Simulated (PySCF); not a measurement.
Members of one series of related molecules.

All values: PBE0/pcSseg-1 (PySCF) at GFN2-xTB geometries, gas phase, one conformer each.

(1) Rank by dipole moment, highest first.
A. `[CH3:1][C:2](=[O:3])[C@H:4]([CH3:5])[C:6](=[O:7])[CH2:8][SiH3:9]` with C1–C2–C4–C5 34°, C2–C4–C6–O7 93°, C4–C6–C8–Si9 -88°
B. `[CH3:1][C@H:2]([C:3](=[O:4])[CH2:5][SiH3:6])[C:7]([F:8])([F:9])[F:10]` with C1–C2–C3–O4 -31°, C2–C3–C5–Si6 -90°
C. `[CH3:1][CH2:2][C:3](=[O:4])[CH2:5][SiH3:6]` with C1–C2–C3–O4 13°, C2–C3–C5–Si6 94°
D. `[CH3:1][C@H:2]([CH2:3][NH2:4])[C:5](=[O:6])[CH2:7][SiH3:8]` with C1–C2–C3–N4 169°, C2–C3–N4–H -62° and 56°, C1–C2–C5–O6 -158°, C2–C5–C7–Si8 167°
E. `[CH3:1][C@@H:2]([CH:3]=[O:4])[C:5](=[O:6])[CH2:7][SiH3:8]` with C1–C2–C3–O4 -159°, C1–C2–C5–O6 -19°, C2–C5–C7–Si8 -89°

(2) Rank by LUMO energy, highest first.
A. `CC(=O)[C@H](C)C(=O)C[SiH3]`
B. `C([C@H](C)C(=O)C[SiH3])=O`
C. `C[C@H](CN)C(=O)C[SiH3]`
D. `C[C@H](C(=O)C[SiH3])C(F)(F)F`
E. `CC(=S)[C@H](C)C(=O)C[SiH3]`
F. `CCC(=O)C[SiH3]`

Results:

(1) B (3.28 D), D (2.96 D), C (2.74 D), E (1.73 D), A (1.47 D).

(2) F (-0.43 eV), C (-0.68 eV), D (-1.04 eV), A (-1.35 eV), B (-1.55 eV), E (-2.29 eV).

All values together:

```json
{"SMILES": "CCC(=O)C[SiH3]", "change": "parent", "formula": "C4H10OSi", "μ (D)": "2.74", "HOMO (eV)": "-7.19", "LUMO (eV)": "-0.43", "lowest IAO charge (e)": "-0.587 (C)", "highest IAO charge (e)": "+0.622 (Si)", "lowest Hirshfeld charge (e)": "-0.235 (O)", "highest Hirshfeld charge (e)": "+0.331 (Si)"}
{"SMILES": "CC(=O)[C@H](C)C(=O)C[SiH3]", "change": "H on C replaced by COCH3", "formula": "C6H12O2Si", "μ (D)": "1.47", "HOMO (eV)": "-7.26", "LUMO (eV)": "-1.35", "lowest IAO charge (e)": "-0.585 (C)", "highest IAO charge (e)": "+0.623 (Si)", "lowest Hirshfeld charge (e)": "-0.232 (O)", "highest Hirshfeld charge (e)": "+0.337 (Si)"}
{"SMILES": "CC(=S)[C@H](C)C(=O)C[SiH3]", "change": "H on C replaced by C(S)CH3", "formula": "C6H12OSSi", "μ (D)": "1.69", "HOMO (eV)": "-6.45", "LUMO (eV)": "-2.29", "lowest IAO charge (e)": "-0.581 (C)", "highest IAO charge (e)": "+0.621 (Si)", "lowest Hirshfeld charge (e)": "-0.218 (O)", "highest Hirshfeld charge (e)": "+0.338 (Si)"}
{"SMILES": "C[C@H](C(=O)C[SiH3])C(F)(F)F", "change": "H on C replaced by CF3", "formula": "C5H9F3OSi", "μ (D)": "3.28", "HOMO (eV)": "-7.70", "LUMO (eV)": "-1.04", "lowest IAO charge (e)": "-0.582 (C)", "highest IAO charge (e)": "+0.809 (C)", "lowest Hirshfeld charge (e)": "-0.219 (O)", "highest Hirshfeld charge (e)": "+0.338 (Si)"}
{"SMILES": "C[C@H](CN)C(=O)C[SiH3]", "change": "H on C replaced by CH2NH2", "formula": "C5H13NOSi", "μ (D)": "2.96", "HOMO (eV)": "-6.74", "LUMO (eV)": "-0.68", "lowest IAO charge (e)": "-0.595 (C)", "highest IAO charge (e)": "+0.617 (Si)", "lowest Hirshfeld charge (e)": "-0.242 (N)", "highest Hirshfeld charge (e)": "+0.298 (Si)"}
{"SMILES": "C[C@@H](C=O)C(=O)C[SiH3]", "change": "H on C replaced by CHO", "formula": "C5H10O2Si", "μ (D)": "1.73", "HOMO (eV)": "-7.45", "LUMO (eV)": "-1.55", "lowest IAO charge (e)": "-0.588 (C)", "highest IAO charge (e)": "+0.624 (Si)", "lowest Hirshfeld charge (e)": "-0.225 (O)", "highest Hirshfeld charge (e)": "+0.338 (Si)"}
```

Conformers: `[CH3:1][CH2:2][C:3](=[O:4])[CH2:5][SiH3:6]` with C1–C2–C3–O4 13°, C2–C3–C5–Si6 94°; `[CH3:1][C:2](=[O:3])[C@H:4]([CH3:5])[C:6](=[O:7])[CH2:8][SiH3:9]` with C1–C2–C4–C5 34°, C2–C4–C6–O7 93°, C4–C6–C8–Si9 -88°; `[CH3:1][C:2](=[S:3])[C@H:4]([CH3:5])[C:6](=[O:7])[CH2:8][SiH3:9]` with C1–C2–C4–C5 38°, C2–C4–C6–O7 85°, C4–C6–C8–Si9 -86°; `[CH3:1][C@H:2]([C:3](=[O:4])[CH2:5][SiH3:6])[C:7]([F:8])([F:9])[F:10]` with C1–C2–C3–O4 -31°, C2–C3–C5–Si6 -90°; `[CH3:1][C@H:2]([CH2:3][NH2:4])[C:5](=[O:6])[CH2:7][SiH3:8]` with C1–C2–C3–N4 169°, C2–C3–N4–H -62° and 56°, C1–C2–C5–O6 -158°, C2–C5–C7–Si8 167°; `[CH3:1][C@@H:2]([CH:3]=[O:4])[C:5](=[O:6])[CH2:7][SiH3:8]` with C1–C2–C3–O4 -159°, C1–C2–C5–O6 -19°, C2–C5–C7–Si8 -89°.

Question: Give the shifts from the parent, `CCC(=O)C[SiH3]`.

Answer: 
| SMILES | change in μ (D) | change in HOMO (eV) | change in LUMO (eV) |
| --- | --- | --- | --- |
| CC(=O)[C@H](C)C(=O)C[SiH3] | -1.27 | -0.07 | -0.92 |
| CC(=S)[C@H](C)C(=O)C[SiH3] | -1.05 | +0.74 | -1.86 |
| C[C@H](C(=O)C[SiH3])C(F)(F)F | +0.54 | -0.51 | -0.61 |
| C[C@H](CN)C(=O)C[SiH3] | +0.22 | +0.45 | -0.25 |
| C[C@@H](C=O)C(=O)C[SiH3] | -1.01 | -0.26 | -1.12 |

Run times: 6 timed runs behind this (PBE0/pcSseg-1 NMR shielding; inputs of 16 to 21 atoms) needed 16 s to 3.7 min of wall time each (median 2 min), on one thread of Intel Xeon 6975P-C or Intel Xeon at 2.5 GHz. The hosts were shared with other jobs, which can slow a run.
